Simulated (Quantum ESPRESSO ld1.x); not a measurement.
The aim is the thorium ion Th2+ in [Rn] 5f1 6d1. This ld1.x (Quantum ESPRESSO 7.5) run was made with `OMP_NUM_THREADS=1 ld1.x < ld1.in > ld1.out`. Can the result be used? Name any fault.

```
 &input
    zed=90.0,
    iswitch=1,
    rel=2,
    dft='PBESOL',
    config='[Rn] 5f1 6d1',
    verbosity='high',
    lsmall=.true.,
    relpert=.true.,
    prefix='ld1',
    max_out_wfc=37,
    file_charge='ld1.rho',
 /
```

Output (excerpt):

```
     Program LD1 v.7.5 starts

 %%%%%%%%%%%%%%%%%%%%%%%%%%%%%%%%%%%%%%%%%%%%%%%%%%%%%%%%%%%%%%%%%%%%%%%%%%%%%%
     Error in routine ld1_readin (1):
     perturbative SO-splitting for AE calculations with rel=0 only
 %%%%%%%%%%%%%%%%%%%%%%%%%%%%%%%%%%%%%%%%%%%%%%%%%%%%%%%%%%%%%%%%%%%%%%%%%%%%%%

     stopping ...
```

Answer. No (refused). The line at issue: relpert=.true.. The program stops in ld1_readin with "perturbative SO-splitting for AE calculations with rel=0 only": the perturbative correction needs rel = 0. The sound input gives -26529.25 hartree.
